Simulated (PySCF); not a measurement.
Isomers of C4H5ClGe, mass 161.929 u with the commonest isotopes. The calculation used PBE0-D3(BJ)/def2-SVP geometry optimisation, gas phase in PySCF. One conformer each, none proved a minimum here; rigid rotors.

**Question.** Order these by rotational constant A, smallest first.
A. `Cl[C]1=CC=[CH][GeH2]1`
B. `[CH]1=C(Cl)C=[CH][GeH2]1`
C. `C1C=[CH][GeH]([Cl])[CH]=1`

**Answer.** A (3266 MHz), C (4221 MHz), B (5660 MHz).

**Question.** Order these by rotational constant B, smallest first.
A. `[Cl][GeH]1[CH]=CC=[CH]1`
B. `ClC1=[CH][GeH2][CH]=C1`
C. `Cl[C]1=CC=[CH][GeH2]1`

**Answer.** B (1014 MHz), A (1448 MHz), C (1496 MHz).

**Question.** Order these by rotational constant C, smallest first.
A. `ClC1=[CH][GeH2][CH]=C1`
B. `Cl[C]1=CC=[CH][GeH2]1`
C. `[Cl][GeH]1[CH]=CC=[CH]1`

**Answer.** A (869.4 MHz), B (1040 MHz), C (1336 MHz).

```json
{"SMILES": "Cl[C]1=CC=[CH][GeH2]1", "point group": "Cs", "Ia (u·Å²)": "154.72", "Ib (u·Å²)": "337.78", "Ic (u·Å²)": "486.10", "κ": "-0.59", "μa (D)": "1.31", "μb (D)": "0.51", "μc (D)": "0.00"}
{"SMILES": "[Cl][GeH]1[CH]=CC=[CH]1", "point group": "Cs", "Ia (u·Å²)": "119.72", "Ib (u·Å²)": "349.08", "Ic (u·Å²)": "378.28", "κ": "-0.92", "μa (D)": "2.26", "μb (D)": "0.01", "μc (D)": "0.66"}
{"SMILES": "ClC1=[CH][GeH2][CH]=C1", "point group": "Cs", "Ia (u·Å²)": "89.28", "Ib (u·Å²)": "498.36", "Ic (u·Å²)": "581.28", "κ": "-0.94", "μa (D)": "1.31", "μb (D)": "0.40", "μc (D)": "0.00"}
```

Cost: 3 timed runs behind this (PBE0-D3(BJ)/def2-SVP geometry optimisation; inputs of 11 atoms) took 62 s to 2.9 min of wall time each, on one thread of Arm Neoverse N1 or Arm Neoverse V1. The hosts were shared, so the times are rough.
